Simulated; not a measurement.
The strontium ion Sr4+, configuration [Ar] 3d9 4s2 4p4 5s1 (not the ground configuration).

All-electron calculation, Dirac Kohn-Sham, LDA (Slater exchange, Perdew-Wang correlation), spin-unpolarised, spherical densities, finite nucleus; open shells fill j = l - 1/2 first; Fermi nuclear charge, rms radius 4.224 fm. Program: a radial shooting solver on a logarithmic mesh with Libxc functionals.

Energy parts (Ry):
part                        energy
total                  -6332.24854
kinetic                 6522.07254
electron-nucleus      -15121.88828
Hartree                 2464.88535
exchange-correlation    -197.31815

Orbitals (lengths in bohr, moments of r in powers of bohr; r(max) is where P^2 peaks):
orbital  occ.  eigenvalue (Ry)   r(max)  small-component weight
1s1/2       2        -1174.797  0.02557                1.90e-02
2s1/2       2        -164.1006   0.1454                3.83e-03
2p1/2       2        -149.9847   0.1137                3.83e-03
2p3/2       4        -144.9659   0.1172                3.73e-03
3s1/2       2        -29.70571   0.4345                9.87e-04
3p1/2       2        -24.57797   0.4224                9.38e-04
3p3/2       4        -23.78533   0.4312                9.10e-04
3d3/2       4        -14.77827   0.3692                8.01e-04
3d5/2       5        -14.63660   0.3718                7.94e-04
4s1/2       2         -6.89664    1.130                2.27e-04
4p1/2       2         -5.46101    1.209                1.94e-04
4p3/2       2         -5.34141    1.230                1.89e-04
5s1/2       1         -2.55619    2.605                6.71e-05

The highest occupied level is 5s1/2 at -34.779 eV. The electron density at the nucleus is 6.076e+04 e/bohr^3.

Run time: the calculation behind this needed 0.09 s (wall time) on one thread (processor not recorded).
